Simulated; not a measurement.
Dy13+, 53 electrons, occupied as [Kr] 4d9 4f6 5s2 (not the ground configuration). All-electron calculation, scalar-relativistic Kohn-Sham, r2SCAN, spin-polarised, spherical densities, finite nucleus; open shells are filled with parallel spins first (spin-orbit coupling, left out, can overturn this in heavy ions); meta-GGA in the generalised Kohn-Sham scheme; Fermi nuclear charge, rms radius 5.2218 fm. Program: a radial shooting solver on a logarithmic mesh with Libxc functionals.

Normalised radial functions P(r) = r R(r), r in bohr:

```
   r/bohr * 4f down (the largest magnitude, 1.28, reaches the edge; | marks zero)
 0.001936 *
 0.002888 *
 0.004309 *
 0.006428 *
 0.009589 *
  0.01431 *
  0.02134 *
  0.03184 *
   0.0475 |*
  0.07085 | *
   0.1057 |    *
   0.1577 |             *
   0.2352 |                             *
   0.3509 |                                               *
   0.5236 |                                                      *
    0.781 |                                          *
    1.165 |                    *
    1.738 |    *
    2.593 *
```

4f down (empty): eigenvalue -249.45 eV, 0 radial nodes, <r> = 0.641 bohr, 90 % of the charge inside 1.01 bohr.

The calculation behind this took 0.41 s of wall time on one thread (processor not recorded).
